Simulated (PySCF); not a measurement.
An unknown gives this computed stick spectrum. Method: TDDFT CAM-B3LYP/def2-SVPD, vertical, gas phase, core orbitals frozen in the response (PySCF). Geometries: GFN2-xTB, one conformer each.

```
state  λ (nm)       f
   S1   320.0  0.0005
   S2   238.7  0.0037
   S3   224.0  0.0083
   S4   205.1  0.0066
   S5   195.9   0.326
   S6   179.3  0.0070
   S7   174.4   0.036
   S8   169.8  0.0048
```

Problem. Which candidate is it?
A. `O=CN[Si@@H]1C=CC[SiH2]1`
B. `C1[C@H]([C@@H]([C@H](C=1)Cl)[SiH3])O`
C. `C=C(C=O)[SiH2]C(=O)O`
D. `CO[Si](F)(OC)OC`
E. `O=S1(=O)OCOC1=S`

Solution. C. Its S1 lies at 3.87 eV; the nearest of the others has S1 at 3.06 eV. S1 is HOMO-1→LUMO (62%), HOMO→LUMO (29%). Löwdin shares by element: HOMO oxygen 57% or more, carbon 12% or more, silicon 9% (atoms not listed hold the other 21%); LUMO carbon 66% or more, oxygen 21% or more. At the same level the other candidates give, for their lowest levels:
- `CO[Si](F)(OC)OC`: 154 nm (f 0.002 summed over 2 states); 147 nm (f 0.004); 142 nm (f 0.005 summed over 3 states) [of 8 roots; the last level is left out, as the window may have cut its degenerate partner]; T1 7.82 eV; HOMO -10.02, LUMO 1.05 eV
- `O=S1(=O)OCOC1=S`: 405 nm (f 0.000); 229 nm (f 0.209); 200 nm (f 0.002); 190 nm (f 0.007); 179 nm (f 0.105); T1 2.64 eV; HOMO -9.13, LUMO -1.82 eV
- `O=CN[Si@@H]1C=CC[SiH2]1`: 217 nm (f 0.004); 206 nm (f 0.010); 190 nm (f 0.115); 184 nm (f 0.018); 180 nm (f 0.023); T1 4.35 eV; HOMO -8.73, LUMO 0.61 eV
- `O[C@@H]1C=C[C@H](Cl)[C@H]1[SiH3]`: 187 nm (f 0.049); 179 nm (f 0.063); 176 nm (f 0.036); 174 nm (f 0.114); 167 nm (f 0.065); T1 4.42 eV; HOMO -9.25, LUMO 0.51 eV

The values belong to the conformer `[CH2:1]=[C:2]([CH:3]=[O:4])[SiH2:5][C:6](=[O:7])[OH:8]`: C1–C2–C3–O4 176°, C1–C2–Si5–C6 128°, C2–Si5–C6–O7 -42°, H–O8–C6–Si5 -176°.
Triplets come from the Tamm–Dancoff approximation.

Run times: 5 timed runs behind this (TDDFT CAM-B3LYP/def2-SVPD; inputs of 10 to 17 atoms) needed 71 s to 2.8 min of wall time each (median 2.3 min), on one thread of various Arm Neoverse and Intel Xeon processors (where recorded). Some hosts were shared with other jobs.
